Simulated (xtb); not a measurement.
C5H9O3, charge -1, quintet, geometry from GFN2-xTB of the parent state (a state made from the parent by changing its charge; the spin is typed, not shown lowest); GFN2-xTB (xtb 6.7.1).

xtb was given this input:
```
$ xtb mol.xyz --gfn 2 --chrg -1 --uhf 4 --json

# file mol.xyz
17

C      2.76428167     0.02032316     0.86952861
C      1.61935046    -0.12416121    -0.12695538
O      1.74840559    -0.69107871    -1.19529565
O      0.53081980     0.45026855     0.33963106
C     -0.73141036     0.25234398    -0.30773061
C     -1.46598556     1.57603375    -0.39246745
C     -1.62289177    -0.78122846     0.52706274
O     -2.82637619    -0.90020259     0.05958777
H      3.71423001    -0.00073276     0.34211685
H      2.65562580     0.94510300     1.42887293
H      2.72735988    -0.81634912     1.56509304
H     -0.56533635    -0.16719652    -1.30447630
H     -1.41389722     2.08334797     0.56928856
H     -1.06289584     2.22800338    -1.16842192
H     -2.50371578     1.32524240    -0.60645914
H     -0.99847619    -1.73438772     0.52675964
H     -1.55575428    -0.39479586     1.59921369
```

Problem. Write the output that xtb gives for this input, abridged.

Solution. 
```
   ID    Z sym.   atoms
    1    6 C      1, 2, 5-7
    2    8 O      3, 4, 8
    3    1 H      9-17

           -------------------------------------------------
          |                Calculation Setup                |
           -------------------------------------------------

           -------------------------------------------------
          |                 G F N 2 - x T B                 |
           -------------------------------------------------

          ...................................................
          :                      SETUP                      :
          :.................................................:
          :  # basis functions                  41          :
          :  # atomic orbitals                  41          :
          :  # shells                           25          :
          :  # electrons                        48          :
          :  max. iterations                   250          :
          :  Hamiltonian                  GFN2-xTB          :
          :  restarted?                      false          :
          :  GBSA solvation                  false          :
          :  PC potential                    false          :
          :  electronic temp.          300.0000000     K    :
          :  accuracy                    1.0000000          :
          :  -> integral cutoff          0.2500000E+02      :
          :  -> integral neglect         0.1000000E-07      :
          :  -> SCF convergence          0.1000000E-05 Eh   :
          :  -> wf. convergence          0.1000000E-03 e    :
          :  Broyden damping             0.4000000          :
          :  net charge                         -1          :
          :  unpaired electrons                  4          :
          ...................................................

 iter      E             dE          RMSdq      gap      omega  full diag
   1    -27.1784649 -0.271785E+02  0.431E+00    1.19       0.0  T
   2    -26.7657759  0.412689E+00  0.457E+00    0.59       1.0  T
   3    -27.2186348 -0.452859E+00  0.264E+00    0.97       1.0  T
   4    -27.3030166 -0.843819E-01  0.201E+00    0.63       1.0  T
   5    -27.3368483 -0.338316E-01  0.152E+00    0.68       1.0  T
   6    -27.3502611 -0.134129E-01  0.119E+00    0.73       1.0  T
   7    -27.2002248  0.150036E+00  0.244E+00    0.95       1.0  T
   8    -27.3720176 -0.171793E+00  0.315E-01    0.80       1.0  T
   9    -27.3681942  0.382346E-02  0.539E-01    0.76       1.0  T
  10    -27.3633836  0.481060E-02  0.651E-01    0.79       1.0  T
  11    -27.3674059 -0.402237E-02  0.537E-01    0.79       1.0  T
  12    -27.3747746 -0.736866E-02  0.208E-01    0.77       1.0  T
  13    -27.3760448 -0.127025E-02  0.193E-02    0.78       1.3  T
  14    -27.3760257  0.191843E-04  0.327E-02    0.78       1.0  T
  15    -27.3760351 -0.938998E-05  0.276E-02    0.78       1.0  T
  16    -27.3760549 -0.198659E-04  0.925E-03    0.78       2.6  T
  17    -27.3760574 -0.245047E-05  0.118E-03    0.78      20.6  T
  18    -27.3760574 -0.330307E-07  0.456E-04    0.78      53.2  T
  19    -27.3760574 -0.516947E-08  0.149E-04    0.78     162.6  T

   *** convergence criteria satisfied after 19 iterations ***

         :::::::::::::::::::::::::::::::::::::::::::::::::::::
         ::                     SUMMARY                     ::
         :::::::::::::::::::::::::::::::::::::::::::::::::::::
         :: total energy             -27.122779747297 Eh    ::
         :: gradient norm              0.401590916798 Eh/a0 ::
         :: HOMO-LUMO gap              0.778201457108 eV    ::
         ::.................................................::
         :: SCC energy               -27.376021426065 Eh    ::
         :: -> isotropic ES            0.166879448823 Eh    ::
         :: -> anisotropic ES          0.000650577786 Eh    ::
         :: -> anisotropic XC          0.001197007211 Eh    ::
         :: -> dispersion             -0.011240751966 Eh    ::
[...]
        37                          0.3974187              10.8143
       ...                                ...                  ...
        41                          0.8529237              23.2092
      -------------------------------------------------------------
                  HL-Gap            0.0285984 Eh            0.7782 eV
             Fermi-level           -0.0114559 Eh           -0.3117 eV

     #   Z          covCN         q      C6AA      α(0)
     1   6 C        3.752    -0.095    22.380     6.746
     2   6 C        2.705     0.172    24.293     8.067
     3   8 O        0.856    -0.429    22.274     6.328
     4   8 O        1.705    -0.389    20.624     6.132
     5   6 C        3.732     0.036    20.065     6.394
     6   6 C        3.752    -0.086    22.209     6.720
     7   6 C        3.651     0.141    18.595     6.194
     8   8 O        0.855    -0.450    22.696     6.387
     9   1 H        0.925    -0.004     3.129     2.766
    10   1 H        0.925     0.019     2.744     2.590
    11   1 H        0.925     0.004     2.998     2.708
    12   1 H        0.924     0.008     2.920     2.672
    13   1 H        0.925     0.015     2.817     2.625
    14   1 H        0.924     0.014     2.832     2.632
    15   1 H        0.925     0.018     2.757     2.596
    16   1 H        0.915     0.019     2.746     2.592
    17   1 H        0.914     0.009     2.910     2.668

 Mol. C6AA /au·bohr⁶  :       2733.515739
 Mol. C8AA /au·bohr⁸  :      57576.720785
 Mol. α(0) /au        :         76.816983

Wiberg/Mayer (AO) data.
largest (>0.10) Wiberg bond orders for each atom

 ---------------------------------------------------------------------------
     #   Z sym  total        # sym  WBO       # sym  WBO       # sym  WBO
 ---------------------------------------------------------------------------
     1   6 C    3.846 --    10 H    0.978    11 H    0.966     9 H    0.965
                             2 C    0.743
     2   6 C    3.335 --     3 O    1.430     4 O    1.009     1 C    0.743
     3   8 O    1.672 --     2 C    1.430
     4   8 O    2.097 --     2 C    1.009     5 C    0.742
     5   6 C    3.650 --     6 C    1.002    12 H    0.942     4 O    0.742
                             7 C    0.670
     6   6 C    3.984 --     5 C    1.002    13 H    0.970    14 H    0.968
                            15 H    0.959
     7   6 C    3.888 --     8 O    1.346    16 H    0.889    17 H    0.872
                             5 C    0.670
     8   8 O    1.672 --     7 C    1.346
     9   1 H    0.994 --     1 C    0.965
    10   1 H    0.996 --     1 C    0.978
    11   1 H    0.997 --     1 C    0.966
    12   1 H    0.993 --     5 C    0.942
    13   1 H    0.999 --     6 C    0.970
    14   1 H    0.999 --     6 C    0.968
    15   1 H    0.995 --     6 C    0.959
    16   1 H    0.943 --     7 C    0.889
    17   1 H    0.935 --     7 C    0.872
 ---------------------------------------------------------------------------

Topologies differ in total number of bonds
Writing topology from bond orders to xtbtopo.mol

molecular dipole:
                 x           y           z       tot (Debye)
 q only:        0.239       0.620       0.705
   full:        0.392       0.627       0.802       2.773
molecular quadrupole (traceless):
                xx          xy          yy          xz          yz          zz
 q only:      -15.078      -2.372       7.675       3.033      -2.298       7.403
  q+dip:      -18.930      -2.641       9.361       3.065      -3.271       9.569
   full:      -17.412      -2.562       8.774       3.381      -3.556       8.637

           -------------------------------------------------
          | TOTAL ENERGY              -27.122779747297 Eh   |
          | GRADIENT NORM               0.401590916798 Eh/α |
          | HOMO-LUMO GAP               0.778201457108 eV   |
           -------------------------------------------------

normal termination of xtb
```
